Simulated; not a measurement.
An input meant for ReO3Cl (ReClO3) (charge 0, singlet).

```yaml
crystal:
  periodic: [false, false, false]
  atoms:
    - {symbol: Re, position_ang: [0.097127, 0.167486, 0.069727]}
    - {symbol: O, position_ang: [0.152736, 0.183667, 3.842824]}
    - {symbol: O, position_ang: [3.656581, 0.240781, -1.181103]}
    - {symbol: O, position_ang: [-1.653636, 3.292980, -1.115927]}
    - {symbol: Cl, position_ang: [-2.252787, -3.884914, -1.615499]}
basis:
  gaussian: {orbitals: def2-SVPD}
hamiltonian: {xc: {name: r2SCAN}, dispersion: d3bjatm}
scf: {omitted_lower_state_checks: [starts]}
output: {forces: true}
```

```sh
$ dft run in.yaml --threads 4 --pin off --events-out ev --progress --plain --max-ram 3916MiB
```

Shortened log:

```
Functional definition: r2SCAN
1143 factors; their error is unknown
mean field evaluation 1: about -20531.9717 eV, gradient 1.7e2 eV
mean field evaluation 2: about -16637.3143 eV, gradient 5.8e2 eV
mean field evaluation 4: about -19467.8528 eV, gradient 4.1e2 eV
mean field evaluation 8: about -20749.3895 eV, gradient 2.5e1 eV
mean field evaluation 16: about -20754.1656 eV, gradient 2.0e0 eV
mean field evaluation 32: about -20754.0895 eV, gradient 2.7e-2 eV
mean field -20754.08945539 eV, -762.6987198584 hartree, gradient 2.0e-6 eV, S^2 0.000000; 0 other end points of the search recorded, 0 dependent functions left out
reference -20754.08948040 eV, -762.6987207776 hartree; 28, 28 occupied and 103, 103 virtual orbitals, 1143 factors
Total energy: -20754.11237923 eV, -762.6995622941 hartree
Atom 0 at     0.097127     0.167486     0.069727 Å, force     0.442645     0.763339     0.317338 eV/Å
Atom 1 at     0.152736     0.183667     3.842824 Å, force    -0.024483    -0.019067    -1.101809 eV/Å
Atom 2 at     3.656581     0.240781    -1.181103 Å, force    -1.042098    -0.035662     0.357308 eV/Å
Atom 3 at    -1.653636     3.292980    -1.115927 Å, force     0.500134    -0.922104     0.338379 eV/Å
Atom 4 at    -2.252787    -3.884914    -1.615499 Å, force     0.123802     0.213495     0.088784 eV/Å
Dipole moment:     0.016070     0.027712     0.011580 e Å
Checks for a lower state left out: starts
```

**Question.** What is wrong with this run?

**Answer.** The geometry is stretched to more than twice its size. Self-consistency was reached. The result belongs to that input, not to the species as meant.

The run behind this (5 atoms in its input) took 16 s on 4 threads of Intel Xeon Platinum 8259CL. The host was shared with other jobs. The program was a development build.
